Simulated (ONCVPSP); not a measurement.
## gallium: what ONCVPSP 4.0.1 does with a changed input

Command:

```bash
oncvpsp.x < Ga.dat > Ga.out
```

Input:

```
# ATOM AND REFERENCE CONFIGURATION
# atsym  z   nc   nv     iexc    psfile
  Ga 31.00    5    3        4      upf
#
#   n    l    f
    1    0    2.00
    2    0    2.00
    2    1    6.00
    3    0    2.00
    3    1    6.00
    3    2   10.00
    4    0    2.00
    4    1   15.00
#
# PSEUDOPOTENTIAL AND OPTIMIZATION
# lmax
    2
#
#   l,   rc,      ep,       ncon, nbas, qcut
    0    1.80    0.00    4    8    3.90
    1    2.75    0.00    5    8    3.20
    2    0.95    0.00    4    9   17.00
#
# LOCAL POTENTIAL
# lloc, lpopt,  rc(5),   dvloc0
    4    5    0.60    6.00
#
# VANDERBILT-KLEINMAN-BYLANDER PROJECTORs
# l, nproj, debl
    0    2    1.30
    1    1    2.60
    2    2    0.80
#
# MODEL CORE CHARGE
# icmod, fcfact, rcfact
    3    2.50    1.40
#
# LOG DERIVATIVE ANALYSIS
# epsh1, epsh2, depsh
   -2.00    5.00    0.02
#
# OUTPUT GRID
# rlmax, drl
    6.00    0.01
#
# TEST CONFIGURATIONS
# ncnf
    4
# nvcnf
#   n    l    f
    3
    3    2   10.00
    4    0    2.00
    4    1    0.00
#
    3
    3    2   10.00
    4    0    1.00
    4    1    0.00
#
    3
    3    2   10.00
    4    0    0.00
    4    1    0.00
#
    3
    3    2   10.00
    4    0    0.00
    4    1    3.00
#
```

This is an input that runs to its end, with one change: occupation of the last valence shell set to 15.00. The unchanged file is no sound one. Note: ghosts flagged at negative energy: s at -289.2 eV, p at -67.5 eV; no localised positive-energy state flagged. A true bound ghost makes a file unfit for plane-wave use.

Task: How does the run end?

Result: The program refuses the input: "test_data: reference configuration is negative ion".

```
ONCVPSP  (Optimized Norm-Conservinng Vanderbilt PSeudopotential)
scalar-relativistic version 4.0.1

test_data: reference configuration is negative ion
ERROR: test_data found   1 ERROR; stopping
```
